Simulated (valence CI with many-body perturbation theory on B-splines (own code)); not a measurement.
# Which ion has this spectrum?

A relativistic CI+MBPT calculation for an atom or ion with 83 electrons gives these levels (eV):

```tsv
J	Parity	E	g
5/2	odd	0.0000	0.72
7/2	even	1.603	0.59
9/2	even	3.289	0.93
3/2	even	4.718	0.58
5/2	even	5.318	1.16
7/2	odd	6.262	0.96
5/2	odd	6.914	0.92
3/2	odd	7.302	0.85
1/2	odd	8.111	-0.14
9/2	odd	8.298	0.82
11/2	even	8.826	1.04
9/2	odd	8.875	1.00
15/2	odd	8.953	0.99
9/2	even	9.058	0.93
```

The energies are calculated, and their last digits are not significant.

(1) Which is it?
A. Nh30+
B. Cn29+
C. Rg28+
D. Mt26+

Answers

(1) B. Cn29+, ground level (5f5/2^5) J=5/2.

Run time: the calculation behind this took 22 min of wall time on one thread of Intel Xeon at 2.3 GHz. The host was shared, so the time is rough.
